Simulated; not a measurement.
Values are calculated unless marked as measured or tabulated.
Problem. These are the eigenvalues of the occupied orbitals of an atom or ion with whole-number occupations (hartree). Level of theory: scalar-relativistic Kohn-Sham, exchange-only LDA, spin-polarised, spherical densities, point nucleus (a radial shooting solver on a logarithmic mesh with Libxc functionals).

orbital  eigenvalue
1s up     -4912.758
1s down   -4912.751
2s up     -1072.671
2s down   -1072.467
2p up     -908.1642
2p down   -907.9818
3s up     -391.7100
3s down   -391.4563
3p up     -345.7232
3p down   -345.4803
3d up     -311.1611
3d down   -310.8670

Which element is it, and in what charge state? The configuration may be excited. Open shells, if any, are filled with parallel spins first.

Solution. Z = 96, curium, charge +69: Cm69+ in [Ar] 3d9. The list shows which subshells hold electrons but not how many an open one holds; the 1s level, -4912.8 hartree, gives Z - s = 99.1 by -(Z - s)^2/2, which with screening and relativity narrows Z to a few neighbours, and the depths of the outer levels then fix element, charge and occupations together.

Timing: the run behind this took 0.19 s on one thread (processor not recorded).
